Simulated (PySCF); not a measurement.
C7H7O, charge -1, singlet, at a GFN2-xTB geometry (a state made from the parent by changing its charge) (in this run its highest filled SCF level lies above zero, so its values depend strongly on the basis, on diffuse functions most of all). Base run: PBE/STO-3G in PySCF.

PySCF was given this input:
```python
from pyscf import gto, scf, dft

mol = gto.Mole()
mol.atom = '''
    C    -2.80440527   -0.31983126   -0.10487125
    C    -1.31030712   -0.14421460   -0.03903161
    C    -0.45842550   -1.24544328    0.02167452
    C     0.90566386   -1.10456067    0.06658548
    C     1.54906595    0.17461857    0.05274247
    O     2.80199305    0.31401844    0.09373218
    C     0.64213935    1.27991363   -0.01033464
    C    -0.72041835    1.11651886   -0.05453417
    H    -3.14599719   -1.06490403    0.61780869
    H    -3.12362154   -0.65598717   -1.09763053
    H    -3.31364917    0.62097561    0.10767569
    H    -0.89468189   -2.24362121    0.03570709
    H     1.53818816   -1.98539958    0.11611069
    H     1.06624796    2.27906348   -0.02166704
    H    -1.36230838    1.99571769   -0.10124677
'''
mol.basis = 'sto-3g'
mol.charge = -1
mol.verbose = 4
mol.build()

mf = dft.RKS(mol)
mf.xc = 'pbe'
mf.kernel()
```

Variants of this job, named by their change:

```json
[
 {"change": "base", "ΔE vs base (µEh)": "0.0", "SCF cycles": "14", "outcome": "converged"},
 {"change": "init_guess = vsap", "ΔE vs base (µEh)": "0.0", "SCF cycles": "14", "outcome": "converged"},
 {"change": "damp = 0.5; diis_start_cycle = 5", "ΔE vs base (µEh)": "0.0", "SCF cycles": "17", "outcome": "converged"},
 {"change": "conv_tol_grad = 1e-3", "ΔE vs base (µEh)": "0.0", "SCF cycles": "14", "outcome": "converged"},
 {"change": "level_shift = 0.3 (with mf.max_cycle = 100)", "ΔE vs base (µEh)": "0.0", "SCF cycles": "23", "outcome": "converged"},
 {"change": "conv_tol = 1e-12", "ΔE vs base (µEh)": "0.0", "SCF cycles": "16", "outcome": "converged"},
 {"change": "diis = off (with mf.max_cycle = 100)", "ΔE vs base (µEh)": "-", "SCF cycles": "100", "outcome": "not converged"},
 {"change": "init_guess = atom", "ΔE vs base (µEh)": "0.0", "SCF cycles": "12", "outcome": "converged"},
 {"change": "solver = newton", "ΔE vs base (µEh)": "0.0", "SCF cycles": "-", "outcome": "converged"},
 {"change": "diis_space = 4", "ΔE vs base (µEh)": "0.0", "SCF cycles": "17", "outcome": "converged"},
 {"change": "init_guess = sap", "ΔE vs base (µEh)": "0.0", "SCF cycles": "25", "outcome": "converged"},
 {"change": "conv_tol = 1e-4", "ΔE vs base (µEh)": "363", "SCF cycles": "8", "outcome": "converged"},
 {"change": "conv_tol_grad = 1e-7", "ΔE vs base (µEh)": "0.0", "SCF cycles": "18", "outcome": "converged"}
]
```
